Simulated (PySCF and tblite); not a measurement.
Results of a calculation; reference values are marked as such.
C₆H₆O₃, numbered as in [CH3:1][O:2][C:3](=[O:4])[c:5]1[cH:6][cH:7][cH:8][o:9]1.

Geometries PBE0-D3(BJ)/def2-SVP; weights from PBE0-D3(BJ)/def2-SVPD (IEF-PCM, chloroform) energies and GFN2-xTB thermal corrections, with symmetry numbers and mirror pairs. Conformers within 3 kcal/mol (GFN2-xTB free energy) were kept, 8 at most. GIAO shieldings: PBE0/pcSseg-1 (IEF-PCM, chloroform). Shifts are against TMS (¹H), TMS (¹³C) at the same level. (PySCF 2.14, tblite 0.8.)

Torsions listed: C1–O2–C3–O4, O2–C3–C5–O9.

```csv
conformer,shape,symmetry,E(GFN2) kcal/mol,E(DFT) kcal/mol
1,"0°, 180°",Cs,0.85,0.00
2,"-1°, 0°",Cs,0.00,0.12
```

(1) How much do the weights at 298.15 K and the averaged shift of H6 depend on how the conformers are weighted?

## Answers

(1) 
| weighting | 1 (%) | 2 (%) | δ (ppm) | rms dipole (D) |
| --- | --- | --- | --- | --- |
| DFT energy with thermal terms, symmetry and mirror images (full scheme) | 55 | 45 | 7.56 | 3.11 |
| DFT energy with symmetry and mirror images | 55 | 45 | 7.56 | 3.11 |
| bare DFT energy | 55 | 45 | 7.56 | 3.11 |
| GFN2-xTB energy with symmetry and mirror images | 19 | 81 | 7.64 | 2.69 |
| GFN2-xTB free energy | 19 | 81 | 7.64 | 2.68 |
| leading conformer alone | 100 | 0 | 7.46 | 3.57 |
| equal weights | 50 | 50 | 7.57 | 3.06 |
| full scheme, search stopped after three starts | 0 | 100 | 7.68 | 2.43 |

The largest departure from the full scheme, 0.12 ppm, comes with: full scheme, search stopped after three starts.

Timing: the calculation behind this (15 atoms in its input) took 2.2 min (wall time) on one thread of Arm Neoverse V2. The host was shared, so the time is rough.
